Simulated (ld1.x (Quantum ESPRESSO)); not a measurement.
# What one change does to a pseudopotential (einsteinium, RRKJ)

ld1.x (Quantum ESPRESSO) 7.5 input, shortened:

```
&input
   title='Es', zed=99., rel=1, dft='PZ', iswitch=3,
   config='[Rn] 5f11 6d0.5 7s1.5 7p0'
 /
 &inputp
   pseudotype=2, tm=.false., rho0=0.01, lloc=0,
   nlcc=.true., rcore=1.25
 /
4
6P  2  1   6.00   0.00  2.80  2.80  0.0
6D  3  2   0.50   0.00  4.15  4.15  0.0
5F  4  3  11.00   0.00  1.45  1.45  0.0
7S  1  0   1.50   0.00  2.55  2.55  0.0
 &test
   configts(1)='5f11 6p6 6d0.5 7s1.5 7p0'
 /
```

All-electron outer shells of the reference configuration (LDA (PZ), scalar-relativistic, ld1.x):

```
shell  level (eV)  outermost node (bohr)  outermost maximum (bohr)
   5d     -131.43                   0.38                      0.69
   6s      -58.35                   0.67                      1.15
   6p      -24.67                   0.77                      1.43
   5f       -4.61                   0.38                      0.84
   7s       -4.25                   1.53                      3.21
   7p       -1.00                   2.02                      5.10
   6d       -0.84                   0.93                      2.44
```

Change: wave 6d (bound): rc 4.15 bohr becomes 6d (bound): rc 4.30 bohr.

Cutoffs: the cutoffs (Ry, on a coarse ladder) from which the occupation-weighted sum of valence levels, in a spherical-Bessel basis at the reference potential, stays within 10 and 1 mRy of its value at 400 Ry; they do not see the model core or the augmentation charge, which bear on the density cutoff. Errors are all-electron minus pseudo energies relative to the spin-unpolarised reference configuration.

Q: Predict the effect on cutoff, ghosts and configuration errors.

A: The potential gets neither clearly harder nor softer (100 Ry and 140 Ry → 100 Ry and 140 Ry); the f channel sets the loose cutoff, while the largest relative change is in d, which becomes softer; of the 9 tests that both files solve, the error grows in 2 and shrinks in 1 by more than 15 % and 0.3 meV (median size 10.4 → 7.5 meV); neither file shows a bound ghost.

```tsv
quantity	base	changed
cutoff, loose	100 Ry	100 Ry
cutoff, tight	140 Ry	140 Ry
loose cutoff by channel (10 mRy a level)	p 12 Ry, d 8 Ry, f 90 Ry, s 8 Ry	p 12 Ry, d 6 Ry, f 90 Ry, s 8 Ry
bound ghosts	none	none
error for 5f11 6p6 6d0 7s2 7p0, meV [ΔE -1.71 eV]	+3.7	+3.8
error for 5f11 6p6 6d0 7s1 7p0, meV [ΔE 5.23 eV]	+5.6	+7.5
error for 5f11 6p6 6d0 7s0 7p0, meV [ΔE 17.98 eV]	-10	-5.7
error for 5f11 6p6 6d0 7s1.5 7p0, meV [ΔE 1.07 eV]	+4.8	+5.9
error for 5f9 6p6 6d0 7s0 7p0, meV [ΔE 86.83 eV]	-1405	-1375
error for 5f11 6p6 6d1 7s1 7p0, meV [ΔE 1.71 eV]	-0.7	-0.5
error for 5f11 6p6 6d0 7s0 7p2, meV [ΔE 5.60 eV]	-417	-414
error for 5f11 6p6 6d0.5 7s1.5 7p0 (spin-polarised), meV [ΔE -1.31 eV]	+510	+509
error for 5f11 6p6 6d0 7s2 7p0 (spin-polarised), meV [ΔE -2.84 eV]	+523	+523
```

Time and hardware: of two timed runs behind this, the shorter took 3.3 s of wall time and the longer 4.7 s, on one thread (processor not recorded).
